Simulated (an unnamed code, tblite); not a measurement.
Cost and result up the ladder for (H2In-mu-OEt)2 (C₄H₁₄In₂O₂) (22 atoms). Charge 0, multiplicity 1. Geometry: PBE-D4/def2-SVP.

Cartesian coordinates in Å:
```
In 1.682 0.600 -0.150
H 3.165 -0.280 -0.096
H 1.214 2.264 -0.319
O 0.407 -0.246 1.440
C -0.140 0.606 2.442
C -0.813 -0.203 3.541
In -0.938 -1.512 0.236
H -0.372 -3.135 0.385
H -2.483 -0.718 0.202
O 0.274 -0.591 -1.358
C -0.349 -0.012 -2.499
C 0.682 0.369 -3.553
H 0.682 1.217 2.883
H -0.870 1.330 2.002
H -1.667 -0.791 3.138
H -1.215 0.459 4.334
H -0.097 -0.910 4.003
H -1.064 -0.749 -2.934
H -0.954 0.886 -2.219
H 0.195 0.795 -4.454
H 1.385 1.138 -3.164
H 1.275 -0.515 -3.860
```

The unnamed code on 2 threads of AMD EPYC 7R13 on a shared host and a share (18 GiB) of an NVIDIA H100 80GB HBM3; xTB runs through tblite. Times are rough, summed over both states, and most runs start from the orbitals of an earlier one. B2PLYP/def2-TZVP serves as the yardstick here, not as an exact answer. The other state is a doublet.

In the def2 sets In takes a core potential; there is no spin–orbit coupling. The xTB rows come from tblite. Correlated methods freeze 14 core orbitals; core or outer-core shells of In are correlated, in sets that lack core-valence functions.

Run but left out: PBE-D4/def2-TZVP (charge +1 doublet: an occupied level 0.12 eV above an empty one).

Correlated methods converge slowly with the basis.

Raw xTB energies of ions are shifted by several eV.

```json
{"level": "GFN2-xTB", "functions": "56", "wall time": "–", "vertical IE (eV)": "13.12", "difference from B2PLYP/def2-TZVP (eV)": "3.53"}
{"level": "GFN1-xTB", "functions": "70", "wall time": "–", "vertical IE (eV)": "13.08", "difference from B2PLYP/def2-TZVP (eV)": "3.49"}
{"level": "B2PLYP/def2-TZVP", "functions": "370", "wall time": "18 s", "vertical IE (eV)": "9.59", "difference from B2PLYP/def2-TZVP (eV)": "0.00"}
{"level": "PBE0-D4/def2-TZVP (with forces)", "functions": "370", "wall time": "28 s", "vertical IE (eV)": "9.32", "difference from B2PLYP/def2-TZVP (eV)": "-0.27"}
```
